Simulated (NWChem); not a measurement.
Species: CH$_{7}$AlS; SMILES of its parts S.[AlH2][CH3]

```xyz
10

Al    -0.7809    -0.8065    -0.0007
H     -1.5983    -0.6507     1.3801
H     -1.5828    -0.6401    -1.3894
C      0.9281    -1.8133     0.0055
H      1.5493    -1.6184    -0.8950
H      0.7266    -2.9073     0.0145
H      1.5505    -1.6047     0.9022
S      0.1199     1.6261     0.0124
H      1.0518     1.4758     0.9975
H      1.0584     1.4834    -0.9675
```
Atoms are numbered in this order, from 1.

All runs: NWChem. Pople sets run with spherical d functions. Geometry: optimised at PBE-D3(BJ)/def2-SVP. Atomic charges in e: unrestrained fits to the electrostatic potential beside Mulliken populations; buried atoms are poorly determined by the fit.

For level Hartree-Fock/6-31G*:

| Property | Value |
|---|---|
| ESP Al1 | 0.76 |
| Mulliken Al1 | 0.66 |
| Mulliken C4 | -0.82 |
| Mulliken S8 | -0.19 |

Task: Estimate the same quantities for level B3LYP/def2-SVP.

Result: The ESP Al1 is 0.64 and the Mulliken Al1 is 0.46. The Mulliken C4 comes out as -0.34 and the Mulliken S8 is -0.02.
